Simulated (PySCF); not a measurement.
The same groups moved round the core (azulene chloro). All species are isolated molecules in the gas phase. Strings in code marks are SMILES.

The numbers are results of M06-2X/def2-TZVP // PBE0-D3(BJ)/def2-SVP (PySCF), not measurements. 

```
species                  HOMO (eV)  dipole moment (D)  LUMO (eV)
-----------------------  ---------  -----------------  ---------
`Clc1cc2cccccc-2c1`          -6.97               3.00      -1.64
`Clc1ccc2cccccc1-2`          -6.68               2.58      -1.68
`c1cc2-c(c(cccc2)Cl)c1`      -6.88               1.99      -1.67
```
